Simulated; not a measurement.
An input meant for `C=CCCCCCCCC` with charge +1 (charge 1, doublet).

```yaml
crystal:
  periodic: [false, false, false]
  atoms:
    - {symbol: C, position_ang: [-5.312307, -0.397832, -0.499055]}
    - {symbol: C, position_ang: [-4.198790, 0.316014, -0.257011]}
    - {symbol: C, position_ang: [-3.434272, 0.308123, 1.038416]}
    - {symbol: C, position_ang: [-2.021755, -0.303764, 0.938999]}
    - {symbol: C, position_ang: [-1.046663, 0.466395, 0.043745]}
    - {symbol: C, position_ang: [0.358786, -0.141084, 0.006906]}
    - {symbol: C, position_ang: [1.341642, 0.636921, -0.874863]}
    - {symbol: C, position_ang: [2.739441, 0.014139, -0.990437]}
    - {symbol: C, position_ang: [3.541195, -0.024564, 0.316280]}
    - {symbol: C, position_ang: [4.953454, -0.584365, 0.141597]}
    - {symbol: H, position_ang: [-5.821979, -0.365004, -1.475378]}
    - {symbol: H, position_ang: [-5.755072, -1.048507, 0.275359]}
    - {symbol: H, position_ang: [-3.791018, 0.949401, -1.067007]}
    - {symbol: H, position_ang: [-4.019492, -0.245149, 1.803459]}
    - {symbol: H, position_ang: [-3.337855, 1.354727, 1.410103]}
    - {symbol: H, position_ang: [-1.594212, -0.368957, 1.963899]}
    - {symbol: H, position_ang: [-2.108883, -1.351991, 0.576082]}
    - {symbol: H, position_ang: [-1.444547, 0.519187, -0.994100]}
    - {symbol: H, position_ang: [-0.981624, 1.522081, 0.394197]}
    - {symbol: H, position_ang: [0.750273, -0.207032, 1.046338]}
    - {symbol: H, position_ang: [0.295088, -1.192561, -0.355755]}
    - {symbol: H, position_ang: [0.905051, 0.735124, -1.893487]}
    - {symbol: H, position_ang: [1.434707, 1.677760, -0.488314]}
    - {symbol: H, position_ang: [2.648095, -1.020635, -1.393718]}
    - {symbol: H, position_ang: [3.324562, 0.579265, -1.749712]}
    - {symbol: H, position_ang: [2.997076, -0.629653, 1.073962]}
    - {symbol: H, position_ang: [3.594899, 1.004653, 0.737940]}
    - {symbol: h, position_ang: [4.929698, -1.622807, -0.250923]}
    - {symbol: H, position_ang: [5.511801, -0.603386, 1.099471]}
    - {symbol: H, position_ang: [5.542712, 0.023513, -0.577003]}
basis:
  gaussian: {orbitals: def2-mTZVPP}
total_charge: 1
magnetization: {spin_polarized: true, initial_magnetization: 1}
hamiltonian: {xc: {name: wB97X}}
scf: {omitted_lower_state_checks: [starts]}
output: {forces: true}
```

```sh
$ dft run in.yaml --threads 4 --pin off --events-out ev --progress --plain --max-ram 6963MiB
```

Output, abridged:

```
Error: YAML parse error: error: line 31 column 16: `h` is not an element symbol (H … Og, case-exact)
29 |     - {symbol: H, position_ang: [2.997076, -0.629653, 1.073962]}
30 |     - {symbol: H, position_ang: [3.594899, 1.004653, 0.737940]}
31 |     - {symbol: h, position_ang: [4.929698, -1.622807, -0.250923]}
32 |     - {symbol: H, position_ang: [5.511801, -0.603386, 1.099471]}
33 |     - {symbol: H, position_ang: [5.542712, 0.023513, -0.577003]}
```

In this input an element symbol is wrong. The input was rejected before any iteration.

Time and hardware: the calculation behind this (30 atoms in its input) lasted 0.05 s of wall time on 4 threads of Arm Neoverse V1. The host was shared, so the time is rough. The program was a development build.
